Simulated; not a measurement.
Consider the ligand exchange at the As–C bond: `N[CH]([AsH2])[InH2]` + `N[SiH3]` → `[SiH3]N[AsH2]` + `N[CH2][InH2]`.

Gas-phase electronic energies from the program, PBE0-D4/def2-TZVP geometries. CCSD(T)/CBS is the MP2 limit (def2-TZVPP, def2-QZVPP) plus CCSD(T) − MP2 in def2-TZVPP, frozen cores. This one scheme is used for every species. DFT in def2-TZVPP. B3LYP here is the variant with VWN-RPA as its local correlation; programs differ in this. HSE06 is defined as in plane-wave codes. Elements past krypton have def2 core potentials. For As, In outer-core shells are correlated without core-valence functions, which leaves a few kJ/mol of doubt a bond. Scalar relativity is left out up to krypton. One conformer a species, not always the lowest.

```csv
level,ΔE (kJ/mol),difference from CCSD(T)/CBS
LDA (SPW92),21.0,9.6
PBE-D4,14.6,3.2
revPBE-D4,12.4,1.0
BLYP-D4,8.2,-3.2
r2SCAN-D4,12.0,0.6
B97M-V,5.6,-5.8
PBE0-D4,8.4,-3.0
B3LYP-D4,3.6,-7.8
r2SCANh-D4,10.1,-1.3
r2SCAN0-D4,7.4,-4.0
HSE06-D4,8.7,-2.7
BHLYP-D4,-2.5,-13.9
CAM-B3LYP-D4,-2.8,-14.2
ωB97X-V,-2.3,-13.7
ωB97M-V,1.7,-9.7
PBE-QIDH,5.5,-5.9
PBE,12.1,0.7
revPBE,8.4,-3.0
BLYP,3.3,-8.1
r2SCAN,11.4,0.0
PBE0,6.2,-5.2
B3LYP,-0.5,-11.9
r2SCANh,9.5,-1.9
r2SCAN0,6.7,-4.7
HSE06,6.6,-4.8
BHLYP,-7.3,-18.7
CAM-B3LYP,-5.2,-16.6
LC-ωPBE,-3.7,-15.1
RPA@PBE/def2-TZVPP,3.0,-8.4
MP2/def2-SVP,3.5,-7.9
CCSD/def2-SVP,-2.6,-14.0
CCSD(T)/def2-SVP,1.3,-10.1
HF/def2-TZVPP,-20.2,-31.6
MP2/def2-TZVPP,9.9,-1.5
SCS-MP2/def2-TZVPP,2.4,-9.0
CCSD(T)/def2-TZVPP,6.1,-5.3
MP2/def2-QZVPP,12.5,1.1
SCS-MP2/def2-QZVPP,4.5,-6.9
HF/CBS(def2),-21.5,-32.9
MP2/CBS(def2),15.2,3.8
CCSD(T)/CBS,11.4,0
```

Largest T1 diagnostic among the species: 0.013.

From PBE to PBE0 (25 % exact exchange), in def2-TZVPP and without D4, ΔE moves by −6.0 kJ/mol. At CCSD(T), def2-SVP lies −10.1 kJ/mol from the extrapolated value and def2-TZVPP −5.3 kJ/mol.

CCSD(T)/CBS has its own doubt, a few kJ/mol and more with outer-core shells, so smaller differences from it don't rank the levels.

Wall-clock times of runs on species here (7 to 11 atoms): revPBE-D4/def2-TZVPP single point (4 runs), 0.55 to 2.7 s each; PBE0-D4/def2-TZVPP single point (4 runs), 0.6 to 4.1 s each; r2SCAN-D4/def2-TZVPP single point (4 runs), 1.2 to 7 s each; B3LYP-D4/def2-TZVPP single point (4 runs), 0.85 to 6.5 s each; MP2/def2-QZVPP single point (2 runs), 23 to 29 s each; PBE0-D4/def2-TZVP vibrational analysis (4 runs), 15 s to 3 min each. They ran on 2 to 4 threads of various AMD EPYC and Arm Neoverse processors. The hosts were shared with other jobs. The program was a development build.
